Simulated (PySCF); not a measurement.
Job file and geometry (Å, from GFN2-xTB) of an NMR shielding run on `CCC[Si@@H](F)C/C=C/F`, C6H12F2Si, GIAO PBE0/pcSseg-1 NMR shielding, non-relativistic, gas phase in PySCF 2.14.0, density-fitted response routines; density fitting, a coarse starting grid and PySCF grid level 2 are the driver's defaults:

```
$ OMP_NUM_THREADS=1 python probes_run.py task.json out

{"job": {"kind": "nmr", "xc": "PBE0", "basis": "pcSseg-1"}, "charge": 0, "multiplicity": 1}
C     -2.906764     0.897424    -0.149778
C     -2.230335    -0.306424    -0.790027
C     -0.703501    -0.237263    -0.701962
Si    -0.000287    -0.349775     1.056701
F     -0.688279    -1.617445     1.797151
C      1.869980    -0.736521     1.004751
C      2.642537     0.348533     0.349557
C      3.216424     0.234339    -0.832531
F      3.878972     1.263325    -1.401585
H     -2.537402     1.821601    -0.589119
H     -2.710534     0.921814     0.918917
H     -3.983024     0.852175    -0.298966
H     -2.579508    -1.217930    -0.301699
H     -2.523961    -0.360435    -1.841869
H     -0.288100    -1.054398    -1.298256
H     -0.365663     0.686065    -1.175923
H     -0.296239     0.767726     1.945189
H      2.039486    -1.679494     0.484036
H      2.223362    -0.861662     2.028486
H      2.707310     1.290528     0.874247
H      3.226604    -0.645240    -1.458982
```

**Question.** What does the program print?

**Answer.** 
```
coarse grid: 17752 points
cycle   1  E = -724.2555440420  dE =  8.099e-01  |g| = 7.575e-01  |ddm| = 3.955e+00
cycle   2  E = -724.1824001429  dE =  7.314e-02  |g| = 1.036e+00  |ddm| = 1.357e+00
cycle   3  E = -724.3639572482  dE = -1.816e-01  |g| = 9.409e-02  |ddm| = 8.199e-01
cycle   4  E = -724.3655034958  dE = -1.546e-03  |g| = 3.528e-02  |ddm| = 9.909e-02
cycle   5  E = -724.3657669512  dE = -2.635e-04  |g| = 6.279e-03  |ddm| = 3.256e-02
cycle   6  E = -724.3657738609  dE = -6.910e-06  |g| = 3.176e-03  |ddm| = 7.490e-03
cycle   7  E = -724.3657761489  dE = -2.288e-06  |g| = 6.360e-04  |ddm| = 2.766e-03
final grid: 166848 points
cycle   8  E = -724.4313895429  dE = -5.264e-05  |g| = 9.921e-03  |ddm| = 2.989e-02
cycle   9  E = -724.4313764539  dE =  1.309e-05  |g| = 1.276e-02  |ddm| = 1.754e-02
cycle  10  E = -724.4314134155  dE = -3.696e-05  |g| = 1.670e-03  |ddm| = 1.012e-02
cycle  11  E = -724.4314139060  dE = -4.905e-07  |g| = 3.268e-04  |ddm| = 1.504e-03
cycle  12  E = -724.4314139267  dE = -2.072e-08  |g| = 1.326e-04  |ddm| = 3.589e-04
cycle  13  E = -724.4314139307  dE = -3.991e-09  |g| = 3.448e-05  |ddm| = 1.216e-04
cycle  14  E = -724.4314139309  dE = -2.412e-10  |g| = 8.094e-06  |ddm| = 2.677e-05
converged SCF energy = -724.4314139309

GIAO shielding tensors (ppm)
atom      isotropic    diamagn.    paramagn.     s11        s22        s33       span
  0 C      169.051     247.970     -78.920    156.069    165.842    185.241     29.172
  1 C      167.094     246.542     -79.447    158.342    168.876    174.065     15.723
  2 C      166.539     258.133     -91.594    155.147    165.797    178.673     23.526
  3 Si     333.809     880.327    -546.518    288.148    339.505    373.774     85.626
  4 F      384.050     470.274     -86.224    374.043    383.270    394.838     20.795
  5 C      169.122     254.805     -85.683    147.893    176.058    183.416     35.522
  6 C       76.468     259.267    -182.800    -25.570     93.149    161.825    187.395
  7 C       28.503     252.512    -224.010    -66.377     71.471     80.415    146.792
  8 F      293.390     469.639    -176.249    201.558    302.275    376.338    174.780
  9 H       30.945      30.505       0.440     26.998     29.285     36.552      9.554
 10 H       30.497      30.590      -0.093     25.790     30.339     35.362      9.572
 11 H       30.432      27.208       3.223     25.816     27.343     38.136     12.320
 12 H       29.952      30.922      -0.970     25.535     29.167     35.154      9.619
 13 H       29.955      30.256      -0.301     24.008     28.887     36.972     12.964
 14 H       30.546      35.423      -4.877     25.149     30.094     36.395     11.247
 15 H       31.047      35.912      -4.866     25.907     31.385     35.847      9.940
 16 H       26.370      31.523      -5.152     23.659     24.999     30.453      6.793
 17 H       30.118      33.100      -2.982     26.841     29.236     34.276      7.435
 18 H       29.790      29.613       0.176     24.925     28.181     36.264     11.338
 19 H       26.317      31.286      -4.970     23.908     26.192     28.850      4.942
 20 H       24.914      31.174      -6.260     22.637     23.564     28.542      5.906
```

**Question.** Turn these shieldings into chemical shifts. Chemical shifts δ = σref − σ; TMS for 13C (σ = 186.93 ppm), 29Si (σ = 349.16 ppm), 1H (σ = 31.72 ppm); CFCl3 for 19F (σ = 170.95 ppm), all at this level.

**Answer.** Averaging equivalent atoms: C 7: 158.4; C 6: 110.5; C 2: 20.4; C 1: 19.8; C 0: 17.9; C 5: 17.8; Si 3: 15.3; F 8: -122.4; F 4: -213.1; H 20: 6.80; H 19: 5.40; H 16: 5.35; H 18: 1.93; H 12: 1.77; H 13: 1.76; H 17: 1.60; H 14: 1.17; H 9/10/11: 1.09; H 15: 0.67 ppm. Unscaled 19F shifts against computed CFCl3 carry errors that often reach 10 to 50 ppm.

Size and cost of the density-fitted run: 220 basis functions, 44 s wall time on 1 thread of an Arm Neoverse V2, shared host; peak memory 0.98 GiB.
